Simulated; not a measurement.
Cost and result for the atomization energy of CH₄BFO₂, SMILES `OB(O)CF` (9 atoms, 8 bonds).

```xyz
9

O     1.385   -0.500    0.519
B     0.169    0.067    0.307
O    -0.483    0.890    1.181
C    -0.591   -0.221   -1.048
F     0.107   -1.062   -1.898
H     1.804   -0.293    1.357
H    -0.031    1.072    2.007
H    -1.570   -0.673   -0.845
H    -0.788    0.719   -1.579
```

Total charge 0; spin multiplicity 1. The structure was optimised at the PBE0-D4/def2-TZVP level. It is one conformer, not always the lowest. Program: an electronic-structure code. All runs use 2 threads of an Arm Neoverse V1 on a shared host. Times are those of one run each, without the atoms' runs, and a repeat can differ threefold. Electronic energies, without spin–orbit coupling; frozen cores. CCSD(T)/CBS adds CCSD(T) − MP2 in def2-TZVPP to the MP2 limit, and its time is that of the two runs behind it. T1 = 0.012. B3LYP takes the VWN-RPA correlation (the form of Gaussian; ORCA's B3LYP/G). HSE06 is the plane-wave form, built on full-range PBE exchange.

CCSD(T)/CBS is a level of theory with its own doubt, some kJ/mol a heavy atom from the limit and from the frozen cores, so smaller differences don't rank the functionals.

```json
{"level": "LDA (SPW92)/def2-TZVPP", "functions": "211", "wall time": "1.4 s", "atomization (kJ/mol)": "4340.7", "difference from CCSD(T)/CBS": "615.6", "per bond": "76.9"}
{"level": "revPBE-D4/def2-TZVPP", "functions": "211", "wall time": "2.4 s", "atomization (kJ/mol)": "3706.1", "difference from CCSD(T)/CBS": "-19.0", "per bond": "-2.4"}
{"level": "BLYP-D4/def2-TZVPP", "functions": "211", "wall time": "2.4 s", "atomization (kJ/mol)": "3736.8", "difference from CCSD(T)/CBS": "11.7", "per bond": "1.5"}
{"level": "PBE0-D4/def2-TZVPP", "functions": "211", "wall time": "3.3 s", "atomization (kJ/mol)": "3724.5", "difference from CCSD(T)/CBS": "-0.6", "per bond": "-0.1"}
{"level": "HSE06-D4/def2-TZVPP", "functions": "211", "wall time": "3.6 s", "atomization (kJ/mol)": "3728.4", "difference from CCSD(T)/CBS": "3.3", "per bond": "0.4"}
{"level": "B3LYP-D4/def2-TZVPP (with forces)", "functions": "211", "wall time": "4.1 s", "atomization (kJ/mol)": "3719.0", "difference from CCSD(T)/CBS": "-6.1", "per bond": "-0.8"}
{"level": "r2SCAN-D4/def2-TZVPP (with forces)", "functions": "211", "wall time": "5.5 s", "atomization (kJ/mol)": "3743.1", "difference from CCSD(T)/CBS": "18.0", "per bond": "2.3"}
{"level": "r2SCANh-D4/def2-TZVPP", "functions": "211", "wall time": "5.5 s", "atomization (kJ/mol)": "3708.6", "difference from CCSD(T)/CBS": "-16.5", "per bond": "-2.1"}
{"level": "CCSD(T)/def2-SVP", "functions": "90", "wall time": "5.5 s", "atomization (kJ/mol)": "3537.4", "difference from CCSD(T)/CBS": "-187.7", "per bond": "-23.5"}
{"level": "PBE-QIDH/def2-TZVPP", "functions": "211", "wall time": "6 s", "atomization (kJ/mol)": "3695.6", "difference from CCSD(T)/CBS": "-29.5", "per bond": "-3.7"}
{"level": "MP2/def2-QZVPP", "functions": "405", "wall time": "23 s", "atomization (kJ/mol)": "3800.2", "difference from CCSD(T)/CBS": "75.1", "per bond": "9.4"}
{"level": "CCSD(T)/def2-TZVPP", "functions": "211", "wall time": "2.3 min", "atomization (kJ/mol)": "3626.5", "difference from CCSD(T)/CBS": "-98.6", "per bond": "-12.3"}
{"level": "CCSD(T)/CBS(def2)", "functions": "–", "wall time": "2.7 min", "atomization (kJ/mol)": "3725.1", "difference from CCSD(T)/CBS": "0.0", "per bond": "0.0"}
```

From r2SCAN to r2SCAN0 (25 % exact exchange), in def2-TZVPP and without D4, the atomization energy moves by −84.8 kJ/mol: exact exchange takes away binding that semilocal exchange gives to molecules. The D4 term adds +19.8 kJ/mol with B3LYP and +10.3 kJ/mol with PBE0; it sums over pairs of atoms, weighted by their polarisabilities, and B3LYP, whose exchange is more repulsive, gets the larger term. In def2-TZVPP, CCSD(T) changes the Hartree–Fock value by +935.8 kJ/mol (the triples alone add +58.3 kJ/mol) and MP2 changes it by +1051.1 kJ/mol; breaking electron pairs costs correlation energy, which Hartree–Fock lacks.
